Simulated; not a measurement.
Isolated molecules relaxed with PBE0-D4/def2-TZVP; ΔE leaves out vibrations. CCSD(T)/CBS is the MP2 limit (def2-TZVPP, def2-QZVPP) plus CCSD(T) − MP2 in def2-TZVPP, frozen cores. This one scheme is used for every species. Functionals use def2-TZVPP. B3LYP here is the variant with VWN-RPA as its local correlation; programs differ in this. Each species was taken in one conformer, which may not be the lowest.

`C[Si](N)(F)BO` + CH₃OH → `CO[Si](C)(N)F` + `BO`  (cleavage of the Si–B bond)

CCSD(T)/CBS gives -150.5 kJ/mol.

**Question.** Another level gave -158.3 kJ/mol. Which?
A. PBE-D4/def2-TZVPP
B. B3LYP-D4/def2-TZVPP
C. SCS-MP2/def2-TZVPP
D. PBE0-D4/def2-TZVPP

**Answer.** C. SCS-MP2/def2-TZVPP -158.3, B3LYP-D4 -150.5, PBE-D4 -129.9, PBE0-D4 -138.8 kJ/mol.

Largest T1 diagnostic among the species: 0.014.

From PBE to PBE0 (25 % exact exchange), in def2-TZVPP and without D4, ΔE moves by −9.1 kJ/mol. In def2-TZVPP, CCSD(T) changes the Hartree–Fock value by +18.0 kJ/mol (the triples alone add +2.0 kJ/mol) and MP2 changes it by +11.4 kJ/mol.

CCSD(T)/CBS has its own doubt, a few kJ/mol and more with outer-core shells, so smaller differences from it don't rank the levels.

Wall-clock times of runs on species here (5 to 14 atoms): PBE0-D4/def2-TZVPP single point (4 runs), 0.65 to 1.9 s each on 2 threads, plus one NVIDIA H100 GPU for 2 of the runs; CCSD(T)/def2-QZVPP single point (2 runs), 37 to 87 s each on 2 threads. The processor was AMD EPYC 7R13 (where recorded). Some hosts and some GPUs were shared, and the program was a development build.
